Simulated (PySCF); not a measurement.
# Spin-rotation constants: `C[c-]12->[Fe+]345(<-[C-]#[O+])(<-[C-]#[O+])([N]=C=S)<-[cH]([cH]->3[cH]->41)[cH]->52`, C$_{9}$H$_{7}$FeNO$_{2}$S

Geometry:
```csv
atom,x (Å),y (Å),z (Å)
Fe1,-0.052,0.696,-0.813
C2,0.226,-0.618,1.276
C3,0.367,-2.092,1.430
C4,1.269,0.324,1.147
C5,0.698,1.628,1.131
C6,-0.708,1.488,1.280
C7,-1.003,0.110,1.324
H8,-0.270,-2.616,0.720
H9,0.065,-2.389,2.436
H10,1.397,-2.401,1.269
H11,2.322,0.100,1.182
H12,1.248,2.552,1.209
H13,-1.410,2.292,1.431
H14,-1.971,-0.324,1.514
C15,1.205,1.157,-1.946
O16,1.983,1.478,-2.719
C17,-1.110,1.723,-1.765
O18,-1.751,2.392,-2.434
N19,-0.511,-0.938,-1.655
C20,-0.799,-1.709,-2.504
S21,-1.195,-2.853,-3.510
```

Level of theory: PySCF, GIAO BP86/def2-SVP (def2-TZVP on Fe) magnetisability, rotational g tensor and spin-rotation constants, non-relativistic, gas phase. Geometry: GFN2-xTB.

The gap is small, so the large paramagnetic part is uncertain.

Question: Give the nuclear spin-rotation constants along the inertial axes (H = +C I·J) beside the isotropic shieldings.

Answer: Rotational constants 0.6690, 0.4506, 0.3504 GHz. A star marks the isotopologue with that one atom substituted, in its own axes.
```
atom  isotope  Caa (kHz)  Cbb (kHz)  Ccc (kHz)  mean (kHz)  σ (ppm)
  H8       1H      0.005     -0.041     -0.038      -0.025     29.7
  H9       1H     -0.056     -0.004     -0.036      -0.032     29.8
 H10       1H     -0.080     -0.044      0.007      -0.039     30.0
 H11       1H     -0.072     -0.047      0.026      -0.031     26.3
 H12       1H     -0.005     -0.029     -0.036      -0.023     28.3
 H13       1H     -0.047     -0.037      0.004      -0.027     26.4
 H14       1H     -0.071     -0.029      0.013      -0.029     26.2
 N19      14N      0.022      0.020      0.016       0.019    233.8
 Fe1    57Fe*      0.692      0.751      0.626       0.690  -5543.0
  C2     13C*      0.128      0.164      0.141       0.144     51.0
  C3     13C*      0.084      0.057      0.046       0.062    176.8
  C4     13C*      0.134      0.114      0.112       0.120     91.7
  C5     13C*      0.166      0.080      0.084       0.110    114.6
 C15     13C*      0.388      0.174      0.117       0.226    -24.4
 O16     17O*     -0.350     -0.155     -0.098      -0.201    -72.2
 C20     13C*      0.009      0.219      0.177       0.135     40.8
 S21     33S*      0.058      0.118      0.085       0.087    623.6
```
For the geometry as given, no vibrational averaging.

Cost: the PySCF run behind this (21 atoms in its input) took 25 min of wall time on one thread of Intel Xeon at 2.5 GHz, with a peak memory of 1.8 GiB. The host was shared with other jobs.
